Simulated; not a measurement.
Calculated with an electronic-structure code (gas phase, PBE0-D4/def2-TZVP geometries, no zero-point term in ΔE). CBS: MP2 limit from def2 TZ/QZ plus the TZ coupled-cluster correction, frozen cores. This one scheme is used for every species. Functionals use def2-TZVPP. B3LYP here is the variant with VWN-RPA as its local correlation; programs differ in this. HSE06 is defined as in plane-wave codes. Elements past krypton have def2 core potentials. For I outer-core shells are correlated without core-valence functions, which leaves a few kJ/mol of doubt a bond. One conformer a species, not always the lowest.

Consider the cleavage of the Al–Si bond: `C[SiH2][AlH][OH]` + HI → `[OH][AlH][I]` + `C[SiH3]`.

(1) Is it downhill or uphill in electronic energy at CCSD(T)/CBS, and by how much? (Best estimate.)

(2) What do these levels give: LDA (SPW92), PBE-D4, ωB97X-V, B3LYP, r2SCANh, r2SCAN0, HSE06, BHLYP, RPA@PBE/def2-TZVPP, SCS-MP2/def2-TZVPP, HF/def2-QZVPP, MP2/def2-QZVPP? (An estimate is asked.)

(3) What do rigid-rotor, harmonic-oscillator terms from PBE0-D4/def2-TZVP frequencies (298.15 K, 1 bar) make of the CCSD(T)/CBS value? (Estimate.)

Largest T1 diagnostic among the species: 0.012.

## Answers

(1) The program gave: Downhill: ΔE = -162.9 kJ/mol.

(2) The calculation gave: LDA (SPW92) -143.2, PBE-D4 -143.6, ωB97X-V -157.5, B3LYP -157.4, r2SCANh -162.9, r2SCAN0 -165.5, HSE06 -153.5, BHLYP -167.3, RPA@PBE/def2-TZVPP -150.3, SCS-MP2/def2-TZVPP -169.0, HF/def2-QZVPP -180.1, MP2/def2-QZVPP -175.7 kJ/mol.

(3) The calculation gave: ΔZPE = +7.6 kJ/mol, ΔH = -158.7 kJ/mol, ΔS = -7 J/(mol·K), ΔG = -156.6 kJ/mol. Modes under 50 cm⁻¹ make the entropy rough.

From r2SCAN to r2SCAN0 (25 % exact exchange), in def2-TZVPP and without D4, ΔE moves by −4.4 kJ/mol. Leaving LDA and LC-ωPBE aside and taking each functional with its dispersion term where it has one, the values, not all of them listed here, spread over 23.1 kJ/mol, from BHLYP-D4 to PBE-D4. At CCSD(T), def2-SVP lies +6.2 kJ/mol from the extrapolated value and def2-TZVPP +5.6 kJ/mol.

Wall times of runs on species here (2 to 11 atoms): CCSD(T)/def2-SVP single point (4 runs), 0.35 to 3.5 s each; PBE0-D4/def2-TZVPP single point (4 runs), 0.35 to 3.2 s each; LC-wPBE/def2-TZVPP single point (3 runs), 0.75 to 3 s each; wB97X-V/def2-TZVPP single point (4 runs), 0.9 to 8.5 s each; CCSD(T)/def2-TZVPP single point (4 runs), 0.8 s to 3.8 min each; PBE0-D4/def2-TZVP vibrational analysis (4 runs), 3.6 s to 2.4 min each. They ran on 2 to 4 threads of various Arm Neoverse and Intel Xeon processors (where recorded). Some hosts were shared, so the times are rough. The program was a development build.
